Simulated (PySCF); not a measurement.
H₂B₃Cl₃N₃, charge -1, quintet, geometry from GFN2-xTB of the parent state (a state made from the parent by changing its charge; the spin is typed, not shown lowest) (a gas-phase anion, which may not be bound at this level); B3LYP/STO-3G run with PySCF.

Input for PySCF:
```python
from pyscf import gto, scf, dft

mol = gto.Mole()
mol.atom = '''
    Cl    3.06833210   -0.78087770   -0.22114493
    B     1.39523143   -0.24456683   -0.09728063
    N     1.03244511    1.07272525   -0.03479517
    B    -0.29520844    1.38750646    0.06020797
    Cl   -0.89170251    3.04242700    0.14778879
    N    -1.33483110    0.36323038    0.09690349
    B    -0.94591461   -0.98281881    0.03187894
    Cl   -2.17287253   -2.25764566    0.07322953
    N     0.41139037   -1.32269852   -0.06578195
    H    -2.30776230    0.62705470    0.16750697
    H     0.71031960   -2.28682052   -0.11367042
'''
mol.basis = 'sto-3g'
mol.charge = -1
mol.spin = 4
mol.verbose = 4
mol.build()

mf = dft.ROKS(mol)
mf.xc = 'b3lyp'
mf.kernel()
```

**Question.** What does PySCF print? Leave out banner, timings and long lists.

**Answer.** 
```
PySCF version 2.14.0

[INPUT] verbose = 4
[INPUT] num. atoms = 11
[INPUT] num. electrons = 90
[INPUT] charge = -1
[INPUT] spin (= nelec alpha-beta = 2S) = 4
[INPUT] symmetry False subgroup None
[INPUT] Mole.unit = angstrom
[INPUT] Symbol           X                Y                Z      unit          X                Y                Z       unit  Magmom
[...]
nuclear repulsion = 586.669479192666
number of shells = 35
number of NR pGTOs = 177
number of NR cGTOs = 59
basis = sto-3g
ecp = {}

******** <class 'pyscf.dft.roks.ROKS'> ********
method = ROKS
initial guess = minao
damping factor = 0
level_shift factor = 0
DIIS = <class 'pyscf.scf.diis.CDIIS'>
diis_start_cycle = 1
diis_space = 8
diis_damp = 0
SCF conv_tol = 1e-09
SCF conv_tol_grad = None
SCF max_cycles = 50
direct_scf = True
direct_scf_tol = 1e-13
num. doubly occ = 43  num. singly occ = 4
XC library pyscf.dft.libxc version 7.1.2
    S. Lehtola, C. Steigemann, M. J. T. Oliveira, and M. A. L. Marques,  SoftwareX 7, 1–5 (2018)
XC functionals = b3lyp
    P. J. Stephens, F. J. Devlin, C. F. Chabalowski, and M. J. Frisch,  J. Phys. Chem. 98, 11623 (1994)
radial grids:
    Treutler-Ahlrichs [JCP 102, 346 (1995); DOI:10.1063/1.469408] (M4) radial grids

becke partition: Becke, JCP 88, 2547 (1988); DOI:10.1063/1.454033
pruning grids: <function nwchem_prune>
grids dens level: 3
symmetrized grids: False
atomic radii adjust function: <function treutler_atomic_radii_adjust>
small_rho_cutoff = 0
Set gradient conv threshold to 3.16228e-05
tot grids = 160104
init E= -1603.48658884892
[...]
cycle= 1 E= -1602.34650523701  delta_E= 1.14  |g|= 0.33  |ddm|= 3.84
[...]
cycle= 2 E= -1602.12220769763  delta_E= 0.224  |g|= 0.73  |ddm|= 1.61
[...]
cycle= 3 E= -1602.36302844471  delta_E= -0.241  |g|= 0.302  |ddm|= 1.63
[...]
cycle= 4 E= -1602.3985646395  delta_E= -0.0355  |g|= 0.0956  |ddm|= 0.376
[...]
cycle= 5 E= -1602.39999620487  delta_E= -0.00143  |g|= 0.0702  |ddm|= 0.111
[...]
cycle= 6 E= -1602.40254235608  delta_E= -0.00255  |g|= 0.0244  |ddm|= 0.146
[...]
cycle= 7 E= -1602.38157469546  delta_E= 0.021  |g|= 0.213  |ddm|= 0.836
[...]
cycle= 8 E= -1602.40173299547  delta_E= -0.0202  |g|= 0.0477  |ddm|= 0.62
[...]
cycle= 9 E= -1602.39736255128  delta_E= 0.00437  |g|= 0.106  |ddm|= 0.637
[...]
cycle= 10 E= -1602.40246422419  delta_E= -0.0051  |g|= 0.0281  |ddm|= 0.323
[...]
cycle= 11 E= -1602.40283006745  delta_E= -0.000366  |g|= 0.00791  |ddm|= 0.161
[...]
cycle= 12 E= -1602.40282714276  delta_E= 2.92e-06  |g|= 0.00822  |ddm|= 0.0769
[...]
cycle= 13 E= -1602.40284368731  delta_E= -1.65e-05  |g|= 0.00668  |ddm|= 0.0144
[...]
cycle= 14 E= -1602.40286472918  delta_E= -2.1e-05  |g|= 0.0011  |ddm|= 0.0226
[...]
cycle= 15 E= -1602.40286517041  delta_E= -4.41e-07  |g|= 0.000853  |ddm|= 0.00862
[...]
cycle= 16 E= -1602.40286487725  delta_E= 2.93e-07  |g|= 0.00117  |ddm|= 0.00163
[...]
cycle= 17 E= -1602.40286329455  delta_E= 1.58e-06  |g|= 0.00215  |ddm|= 0.00446
[...]
cycle= 18 E= -1602.40286348083  delta_E= -1.86e-07  |g|= 0.00206  |ddm|= 0.000402
[...]
cycle= 19 E= -1602.40286391793  delta_E= -4.37e-07  |g|= 0.00182  |ddm|= 0.00091
[...]
cycle= 20 E= -1602.40286548677  delta_E= -1.57e-06  |g|= 0.000138  |ddm|= 0.00651
[...]
cycle= 21 E= -1602.40286549442  delta_E= -7.65e-09  |g|= 0.000125  |ddm|= 0.0012
[...]
cycle= 22 E= -1602.40286548432  delta_E= 1.01e-08  |g|= 0.000192  |ddm|= 0.00044
[...]
cycle= 23 E= -1602.40286549025  delta_E= -5.94e-09  |g|= 0.000158  |ddm|= 0.000159
[...]
cycle= 24 E= -1602.40286549535  delta_E= -5.1e-09  |g|= 0.000119  |ddm|= 0.00015
[...]
cycle= 25 E= -1602.4028655012  delta_E= -5.85e-09  |g|= 4.23e-05  |ddm|= 0.000295
[...]
cycle= 26 E= -1602.40286550206  delta_E= -8.59e-10  |g|= 4.5e-06  |ddm|= 0.000192
[...]
Extra cycle  E= -1602.40286546562  delta_E= 3.64e-08  |g|= 0.000277  |ddm|= 0.00114
SCF not converged.
SCF energy = -1602.40286546562
```

Convergence was not reached.
